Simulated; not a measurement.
Lr, 103 electrons, occupied as [Rn] 5f14 7s1 7p2 (not the ground configuration). Calculated with a radial shooting solver on a logarithmic mesh with Libxc functionals: Dirac Kohn-Sham, PBE, spin-unpolarised, spherical densities, finite nucleus; open shells are shared between the two j in proportion to 2j + 1; Fermi nuclear charge, rms radius 5.95 fm (estimated from 0.836 A^(1/3) + 0.57 fm).

Unscreened Slater integrals over Kohn-Sham orbitals (cm^-1). Large and small components are both included.

\begin{tabular}{lr}
integral & value \\ \hline
F0(7p3/2,7p3/2) & 38541 \\
F2(7p3/2,7p3/2) & 20844 \\
F0(7p3/2,7p1/2) & 41993 \\
G2(7p3/2,7p1/2) & 20733 \\
F0(7p3/2,7s1/2) & 45226 \\
G1(7p3/2,7s1/2) & 20497 \\
F0(7p3/2,5f7/2) & 50391 \\
F2(7p3/2,5f7/2) & 5893.5 \\
G2(7p3/2,5f7/2) & 1442.4 \\
G4(7p3/2,5f7/2) & 1266.0 \\
F0(7p1/2,7p1/2) & 47053 \\
F0(7p1/2,7s1/2) & 52302 \\
G1(7p1/2,7s1/2) & 33010 \\
F0(7p1/2,5f7/2) & 61057 \\
G4(7p1/2,5f7/2) & 1922.3 \\
F0(7s1/2,7s1/2) & 60503 \\
F0(7s1/2,5f7/2) & 77272 \\
G3(7s1/2,5f7/2) & 3805.9 \\
F0(5f7/2,5f7/2) & 198860 \\
F2(5f7/2,5f7/2) & 98078 \\
F4(5f7/2,5f7/2) & 63991 \\
F6(5f7/2,5f7/2) & 46994 \\
\end{tabular}

Cost: the run behind this took 0.29 s of wall time on one thread (processor not recorded).
